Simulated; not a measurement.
`OC(F)(Cl)O[SiH3]` → `OC(O)(F)Cl` + `[SiH2]`  (silylene loss)

Isolated molecules relaxed with PBE0-D4/def2-TZVP; ΔE leaves out vibrations. CCSD(T)/CBS adds triple-zeta CCSD(T) − MP2 to the extrapolated MP2 energy (def2 sets, frozen cores). This one scheme is used for every species. DFT in def2-TZVPP. Each species was taken in one conformer, which may not be the lowest.

| level | ΔE (kJ/mol) |
| --- | --- |
| revPBE-D4 | 304.9 |
| r2SCAN0-D4 | 337.5 |
| r2SCANh | 333.5 |
| r2SCAN0 | 334.6 |

(1) What does CCSD(T)/CBS give? (Best estimate.)

Largest T1 diagnostic among the species: 0.014.

Results:

(1) The program gave: +318.9 kJ/mol. The listed levels differ from it by -14.0, 18.6, 14.6, 15.7 kJ/mol.

At CCSD(T), def2-SVP lies −22.4 kJ/mol from the extrapolated value and def2-TZVPP −7.3 kJ/mol. Leaving LDA and LC-ωPBE aside and taking each functional with its dispersion term where it has one, the values, not all of them listed here, spread over 32.7 kJ/mol, from BLYP-D4 to r2SCAN0-D4. LDA lies +36.0 kJ/mol from PBE without D4. From BLYP to BHLYP (50 % exact exchange), in def2-TZVPP and without D4, ΔE moves by +32.3 kJ/mol.

CCSD(T)/CBS has its own doubt, a few kJ/mol and more with outer-core shells, so smaller differences from it don't rank the levels.

Wall-clock times of runs on species here (3 to 10 atoms): BLYP-D4/def2-TZVPP single point (3 runs), 0.25 to 2.5 s each; CCSD(T)/def2-TZVPP single point (3 runs), 0.35 s to 1.9 min each. They ran on 2 to 4 threads of AMD EPYC 9R45 or Arm Neoverse V1 (where recorded). Some hosts were shared, and the program was a development build.
